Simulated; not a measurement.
Consider the formal exchange of groups at a B–Sn bond: `F[BH][SnH2][SiH3]` + `FCSS` → `FBSCF` + `[SiH3][SnH2][SH]`.

Isolated molecules relaxed with PBE0-D4/def2-TZVP; ΔE leaves out vibrations. CCSD(T)/CBS adds triple-zeta CCSD(T) − MP2 to the extrapolated MP2 energy (def2 sets, frozen cores). Functionals use def2-TZVPP. HSE06 is defined as in plane-wave codes. Elements past krypton have def2 core potentials. For Sn outer-core shells are correlated without core-valence functions, which leaves a few kJ/mol of doubt a bond. One conformer a species, not always the lowest.

```csv
level,ΔE (kJ/mol)
LDA (SPW92),-172.8
r2SCAN0-D4,-186.5
r2SCANh,-185.0
HSE06,-178.5
RPA@PBE/def2-TZVPP,-179.1
MP2/def2-SVP,-217.5
CCSD/def2-SVP,-207.9
HF/CBS(def2),-194.2
```

What does CCSD(T)/CBS give? (Best estimate.)

Computed: -183.7 kJ/mol. The listed levels differ from it by 10.9, -2.8, -1.3, 5.2, 4.6, -33.8, -24.2, -10.5 kJ/mol.

What do rigid-rotor, harmonic-oscillator terms from PBE0-D4/def2-TZVP frequencies (298.15 K, 1 bar) make of the CCSD(T)/CBS value? (Best estimate.)

The program gave: ΔZPE = +2.4 kJ/mol, ΔH = -181.4 kJ/mol, ΔS = -2 J/(mol·K), ΔG = -180.9 kJ/mol. Modes under 50 cm⁻¹ make the entropy rough.

Largest T1 diagnostic among the species: 0.014.

At CCSD(T), def2-SVP lies −24.2 kJ/mol from the extrapolated value and def2-TZVPP −1.2 kJ/mol. In def2-TZVPP, CCSD(T) changes the Hartree–Fock value by +9.8 kJ/mol (the triples alone add +0.3 kJ/mol) and MP2 changes it by +3.8 kJ/mol.

CCSD(T)/CBS has its own doubt, a few kJ/mol and more with outer-core shells, so smaller differences from it don't rank the levels.

Wall times of runs on species here (7 to 10 atoms): PBE0-D4/def2-TZVPP single point (4 runs), 2 to 6 s each; r2SCAN0-D4/def2-TZVPP single point (4 runs), 3 to 9.5 s each; PBE0-D4/def2-TZVP relaxation (4 runs), 20 to 45 s each; PBE0-D4/def2-TZVP vibrational analysis (4 runs), 75 s to 5.4 min each. They ran on 2 to 4 threads of various AMD EPYC, Arm Neoverse and Intel Xeon processors. The hosts were shared, so the times are rough. The program was a development build.
